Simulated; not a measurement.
Reactions of CH3FOSe, SMILES `OC(F)[SeH]`.

Gas-phase electronic energies from the program, PBE0-D4/def2-TZVP geometries. CCSD(T)/CBS adds triple-zeta CCSD(T) − MP2 to the extrapolated MP2 energy (def2 sets, frozen cores). This one scheme is used for every species. DFT in def2-TZVPP. For Ga, Ge, Se outer-core shells are correlated without core-valence functions, which leaves a few kJ/mol of doubt a bond. Scalar relativity is left out up to krypton. Each species was taken in one conformer, which may not be the lowest.

| reaction | B2PLYP (kJ/mol) | PBE0-D4 (kJ/mol) | MP2/CBS(def2) (kJ/mol) | r2SCAN-D4 (kJ/mol) |
| --- | --- | --- | --- | --- |
| `OC(F)[SeH]` + `F[SiH]1CO1` → `F[Si]1([SeH])CO1` + `OCF` | -107 | -110 | -114 | -106 |
| `OC(F)[SeH]` + `OCOB[SiH3]` → `OCOB[SeH]` + `OC(F)[SiH3]` | -100 | -93 | -107 | -95 |
| `OC(F)[SeH]` + `[F][GeH2][F]` → `[F][GeH]([F])[SeH]` + `OCF` | -104 | -105 | -107 | -101 |
| `OC(F)[SeH]` + NH₃ → `NC(F)[SeH]` + H₂O | 1 | -1 | -7 | 3 |
| `OC(F)[SeH]` + CH₃OH → `COC(O)[SeH]` + H–F | 1 | -1 | -17 | 2 |
| `OC(F)[SeH]` + `BCN=C` → `BC/N=C/[SeH]` + `OCF` | -20 | -20 | -22 | -18 |
| `OC(F)[SeH]` + H–F → `OC(F)F` + H₂Se | -31 | -28 | -10 | -32 |
| `OC(F)[SeH]` + `[GaH3]` → `[GaH2][SeH]` + `OCF` | -167 | -164 | -172 | -162 |

(1) Give the CCSD(T)/CBS values in the same order. (Best estimate.)

Largest T1 diagnostic: 0.014, for `OCOB[SiH3]`.

Results:

(1) The calculation gave: -110, -100, -104, -3, -10, -17, -20, -169 kJ/mol.

Wall times of runs on species here (2 to 12 atoms): PBE0-D4/def2-TZVPP single point (21 runs), 0.15 to 12 s each; PBE0-D4/def2-TZVP vibrational analysis (18 runs), 0.8 s to 5.5 min each. They ran on 2 to 4 threads of various AMD EPYC, Arm Neoverse and Intel Xeon processors (where recorded). Some hosts were shared with other jobs. The program was a development build.
